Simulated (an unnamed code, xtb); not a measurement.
Ranking isomers of C2H7FGeSi

4 gas-phase structures of C2H7FGeSi, from a drawn sample of its isomers (lower ones may exist). Each was relaxed with GFN2-xTB; where two conformers were screened, the lower at r2SCAN-D4/def2-SVP is listed:

A. `C=C[SiH2][GeH2][F]`, a singlet
B. `C=[CH][Ge@@H]([F])[SiH3]`, a singlet
C. `C=C[Si@@H](F)[GeH3]`, a singlet
D. `C=[CH][GeH2][SiH2]F`, a singlet

Question: Estimate their order in r2SCAN-D4/def2-SVP energy at these geometries, lowest first.

Answer: Calculated order at r2SCAN-D4/def2-SVP: C (0.000), D (0.292), B (0.728), A (0.735) eV. Less than 1 kcal/mol parts B and A, so the order within that pair means little.

Energies above the lowest of each column, in eV; the last columns are at PBE-D3(BJ)/def2-SVP geometries:

```
structure  GFN2-xTB  HF/STO-3G  r2SCAN-D4/def2-SVP  PBE-D3(BJ)/def2-SVP  CCSD(T)/def2-SVP + ΔMP2/def2-TZVPP
        C     0.102      0.000               0.000                0.000                               0.000
        D     0.000      0.234               0.292                0.281                               0.199
        B     0.322      0.721               0.728                0.691                               0.796
        A     0.379      0.748               0.735                0.672                               0.781
```

CCSD(T)/def2-SVP + ΔMP2/def2-TZVPP puts C lowest; GFN2-xTB picks D. CCSD(T)/def2-SVP + ΔMP2/def2-TZVPP orders those it was run on as C (0.000), D (0.199), A (0.781), B (0.796) eV. Less than 1 kcal/mol parts A and B, so the order within that pair means little. Flexible structures stand in one conformer each, not always the lowest. C keeps a small imaginary mode. The ΔMP2 step shifts differences by up to 0.147 eV, which makes them less sure. ΔMP2 is the change of the MP2 energy from the smaller to the larger basis.

Over these structures GFN2-xTB departs from r2SCAN-D4/def2-SVP by 0.170 eV on average once a common shift is removed. The r2SCAN-D4/def2-SVP energy: about 4.7 s on a shared host (unnamed code, xtb 6.7.1).
